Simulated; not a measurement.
```yaml
crystal:
  periodic: [false, false, false]
  atoms:
    - {symbol: Si, position_ang: [-0.706628, -0.145142, 0.904787]}
    - {symbol: Si, position_ang: [-0.561958, -2.149186, -0.528678]}
    - {symbol: Sn, position_ang: [-2.078583, -0.034830, -1.491889]}
    - {symbol: Sn, position_ang: [-0.817202, 2.414149, -0.135002]}
    - {symbol: Sn, position_ang: [1.056653, 0.155441, -1.390773]}
    - {symbol: Sn, position_ang: [1.502055, 1.402092, 1.513985]}
    - {symbol: Sn, position_ang: [1.605664, -1.642523, 1.127560]}
basis:
  gaussian: {orbitals: def2-TZVPD, initial_orbitals: start.molden}
hamiltonian: {xc: {name: CAM-B3LYP}, dispersion: d4}
scf: {omitted_lower_state_checks: [starts]}
output: {orbitals: {seedname: orbitals}}
```

The file start.molden holds the orbitals of an earlier run on this structure, at another level or in another basis.

```sh
$ dft run in.yaml --threads 4 --pin off --events-out ev --progress --plain --max-ram 4787MiB
```

(1) Does this run fit into the memory that it is given?

Results:

(1) No. It has 366 basis functions, and the program plans for 6 GiB where 5 GiB are given.

Timing: the CAM-B3LYP-D4/def2-TZVPD single point behind this (7 atoms in its input) lasted 11 s of wall time on 4 threads of Arm Neoverse V2. The host was shared, and the program was a development build.
